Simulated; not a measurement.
Values are calculated unless marked as measured or tabulated.
Q: The protactinium ion Pa11+ is in [Hg]. Level of theory: scalar-relativistic Kohn-Sham, LDA (Slater exchange, Perdew-Wang correlation), spin-polarised, spherical densities, finite nucleus; Fermi nuclear charge, rms radius of each element as measured or else 0.836 A^(1/3) + 0.57 fm (a radial shooting solver on a logarithmic mesh with Libxc functionals). Open shells are filled with parallel spins first. One electron is removed from 5d, 5p, 5s, 6s in turn, with full relaxation. Which removal costs least, and what does each cost?

A: 6s 191.44 eV; 5d 256.64 eV; 5p 363.87 eV; 5s 463.52 eV. The 6s electron leaves first.

Cost: 5 timed runs behind this took 0.37 to 0.38 s of wall time each (median 0.38 s), on one thread (processor not recorded).
